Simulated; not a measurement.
H, 1 electrons, occupied as 1s0.75 2s0.25 (fractional occupations, a model configuration).

All-electron calculation, non-relativistic Kohn-Sham, LDA (Slater exchange, Perdew-Zunger correlation), spin-polarised, spherical densities, point nucleus; open shells are filled with parallel spins first. Program: a radial shooting solver on a logarithmic mesh with Libxc functionals.

Energy parts (hartree):
total: -0.40717
kinetic: 0.39762
electron-nucleus: -0.80041
Hartree: 0.20809
exchange-correlation: -0.21246

Orbitals (lengths in bohr, moments of r in powers of bohr; r(90%) holds 90 % of the orbital's charge):
| orbital | occ. | eigenvalue (hartree) | <r^4> | r(90%) | <1/r> | <r> |
|---|---|---|---|---|---|---|
| 1s up | 0.75 | -0.34457 | 23.43 | 2.66 | 1.014 | 1.491 |
| 2s up | 0.25 | -0.03314 | 11900 | 13.0 | 0.1591 | 8.536 |
| 2p up | 0 | -0.02179 | 16580 | 14.2 | 0.1417 | 8.938 |

The highest occupied level is 2s up at -0.902 eV. The density falls to 0.001 e/bohr^3 at r = 2.73 bohr. Virial ratio -V/T = 2.02402. The spin density at the nucleus is 0.2545 e/bohr^3 (1s 0.2510, 2s 0.0035), a Fermi contact field of 13.3 T. Spin moment in Bohr magnetons: 1. Summed over all electrons, <r^2> = 23.39 bohr^2, which gives a Langevin (diamagnetic) susceptibility term of -18.5 x 10^-6 cm^3/mol. The electron density at the nucleus is 0.2545 e/bohr^3.

The run behind this took 0.07 s of wall time on one thread (processor not recorded).
